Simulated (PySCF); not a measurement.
**Worked example: chemical shift, span and skew from a shielding tensor**

Al(H)2(F)(OMe2) (C₂H₈AlFO), SMILES COC.[F][AlH2] (of its parts, which are bonded in the computed structure), neutral, multiplicity 1. Atoms are numbered in the order given.

```xyz
13

Al     0.2693    -1.2473    -0.1169
H      1.6358    -1.5844     0.6265
H      0.1218    -1.4465    -1.6938
F     -1.1675    -1.4810     0.7566
C      1.3584     1.4631    -0.4890
O      0.2602     0.7217     0.0340
C     -0.9979     1.4031     0.0295
H      1.4779     2.3958     0.0840
H      2.2544     0.8394    -0.3689
H      1.1956     1.6897    -1.5556
H     -1.2877     1.6519    -1.0049
H     -0.9157     2.3194     0.6344
H     -1.7203     0.7082     0.4736
```

The structure is a stationary point at ωB97X-D3(BJ)/def2-SVP. The structure was generated by enumeration; whether it is a known compound was not checked.

GIAO shieldings from PBE/pcSseg-1 (PySCF), non-relativistic, no solvent. The symmetric part of the tensor of C5 has the principal values 85.0, 92.4, 180.2 ppm. The same nucleus in TMS has σ = 182.0 ppm at this level (PySCF, at its B3LYP-D3(BJ)/def2-TZVP geometry).

Question: Work out the isotropic shielding, the ¹³C shift against TMS, the span and the skew.

Answer: 
σ(iso) = (σ11 + σ22 + σ33)/3 = 119.2 ppm. δ = σ(ref) − σ(iso) = 182.0 − (119.2) = 62.8 ppm.
Span Ω = σ33 − σ11 = 95.2 ppm. Skew κ = 3(σ(iso) − σ22)/Ω = 0.84. Tumbling in solution averages the tensor to δ; in a static solid the shielding alone would spread this spin-1/2 line over Ω.
